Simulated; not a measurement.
A geometry optimisation was started from the structure below. Ga2O, start arrangement: planar ring, atoms in the order Ga-O-Ga.

```xyz
3

Ga     1.1989     0.0000     0.0000
O     -0.5994     1.0383     0.0000
Ga    -0.5994    -1.0383     0.0000
```
Charge 0, spin multiplicity 1.

The numbers are results of PBE/def2-TZVP, restricted, not measurements.

After 10 energy evaluations the energy has fallen by 73.6 kcal/mol and the atoms rearrange to a network that is a linear chain Ga–O–Ga. Against the start: No longer counted as bonds: Ga1–Ga3 (2.08 → 3.65 Å). The end point (D∞h): minimum.

Final geometry:
```xyz
3

Ga     1.5815     0.9119     0.0000
O     -0.0009     0.0017     0.0000
Ga    -1.5805    -0.9136     0.0000
```

The multiplicity was held at 1; other spin states were not compared, and one may lie lower. Bonds are judged by distance (1.2 times the sum of covalent radii, 1.32 for bridging hydrogen, 1.5 where pieces are held stiffly; atoms across a flat four-ring of two O, N, S or halogen bridges, and doubly bridged s-block atoms, are not joined).
